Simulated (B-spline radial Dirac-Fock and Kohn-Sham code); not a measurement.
# Ac: photoemission with 474 eV photons

System: atomic actinium, configuration [Rn] 6d1 7s2.

These are calculated numbers from an atomic code on a B-spline grid; the model is the independent-particle Dirac-Slater model, thresholds from Dirac-Fock. The asymmetry parameter β is from the dipole term alone. Kinetic energies are from the vacuum level. Open shells are spread statistically over j, without multiplet splitting.

```
  subshell  electrons  binding (eV)  kinetic (eV)  σ (kb)      β
N6 (4f5/2)          6         323.9         150.1    1710   0.38
N7 (4f7/2)          8         315.3         158.7    2390   0.34
   O1 (5s)          2         286.0         188.0    40.3   1.27
O2 (5p1/2)          2         225.5         248.5    28.9   0.00
O3 (5p3/2)          4         183.0         291.0     126   0.33
O4 (5d3/2)          4         91.63         382.4    80.7  -0.21
O5 (5d5/2)          6         85.42         388.6     136   0.25
   P1 (6s)          2         48.07         425.9    10.8   1.50
P2 (6p1/2)          2         29.22         444.8    6.30   0.40
P3 (6p3/2)          4         22.20         451.8    23.0   0.66
P4 (6d3/2)        0.4          4.39         469.6   0.698   0.04
P5 (6d5/2)        0.6          4.20         469.8    1.06   0.47
   Q1 (7s)          2          4.93         469.1    1.24   1.53
```

Branching ratios of the spin-orbit partners (statistical value in brackets): 4f 1.40 (1.33), 5p 4.38 (2.00), 5d 1.68 (1.50), 6p 3.65 (2.00), 6d 1.51 (1.50).

Run: 8.9 s of CPU time on 1 thread of AMD EPYC 7R43 64-Core Processor (shared host), peak memory 0.51 GiB.
